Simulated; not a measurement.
The numbers below are computed, except where a source is named.
All-electron atom: Ts in [Rn] 5f14 6d10 7p5 6f2 (a chosen configuration; the ground configuration is not known).

Code: a radial shooting solver on a logarithmic mesh with Libxc functionals. Model: scalar-relativistic Kohn-Sham, SCAN, spin-polarised, spherical densities, finite nucleus; open shells are filled with parallel spins first (spin-orbit coupling, left out, can overturn this in heavy ions); meta-GGA in the generalised Kohn-Sham scheme; Fermi nuclear charge, rms radius 6.13 fm (estimated from 0.836 A^(1/3) + 0.57 fm).

Energy parts (Ry):
total: -105788.7192
kinetic: 146223.3458
electron-nucleus: -287342.9867
Hartree: 36817.1890
exchange-correlation: -1486.2674

Orbitals (lengths in bohr, moments of r in powers of bohr; r(max) is where P^2 peaks):
orbital  occ.  eigenvalue (Ry)      <r^4>    r(max)
1s up       1        -15985.50  4.633e-08  0.004615
1s down     1        -15985.50  4.633e-08  0.004615
2s up       1        -3335.540  5.440e-06   0.03125
2s down     1        -3335.539  5.440e-06   0.03125
2p up       3        -2417.787  7.367e-06   0.02995
2p down     3        -2417.786  7.367e-06   0.02995
3s up       1        -906.8279  0.0001963   0.09144
3s down     1        -906.8265  0.0001963   0.09144
3p up       3        -663.1752  0.0003174    0.1017
3p down     3        -663.1738  0.0003174    0.1017
3d up       5        -528.8454  0.0002617   0.08485
3d down     5        -528.8441  0.0002617   0.08485
4s up       1        -267.2805   0.003642    0.2034
4s down     1        -267.2793   0.003642    0.2034
4p up       3        -188.5761   0.006311    0.2315
4p down     3        -188.5753   0.006311    0.2315
4d up       5        -137.3751   0.007742    0.2349
4d down     5        -137.3739   0.007742    0.2349
4f up       7        -91.76347   0.006854    0.1975
4f down     7        -91.76194   0.006854    0.1975
5s up       1        -73.97237    0.05108    0.4033
5s down     1        -73.97207    0.05109    0.4033
5p up       3        -47.58506    0.09679    0.4684
5p down     3        -47.58743    0.09683    0.4685
5d up       5        -28.53631     0.1606    0.5128
5d down     5        -28.53810     0.1607    0.5129
5f up       7        -11.37627     0.3233    0.5542
5f down     7        -11.37436     0.3235    0.5542
6s up       1        -16.11180     0.7926    0.7853
6s down     1        -16.12627     0.7949    0.7854
6p up       3         -8.62680      1.956    0.9550
6p down     3         -8.64492      1.943    0.9557
6d up       5         -3.30516      6.121     1.173
6d down     5         -3.28972      6.016     1.167
6f up       2         -0.03275      22790     3.049
7p up       3         -1.14222      74.39     2.226
7p down     2         -1.08585      72.99     2.208

The highest occupied level is 6f up at -0.446 eV. The density falls to 0.001 e/bohr^3 at r = 4.74 bohr. The spin density at the nucleus is 62.09 e/bohr^3 (1s -2.14, 2s 1.61, 3s 2.74, 4s 3.96, 5s 12.33, 6s 43.58).

Empty levels of this run are not shown, since the potential may be unsettled where no density lies.

Run time: the run behind this needed 0.46 s of wall time on one thread (processor not recorded).
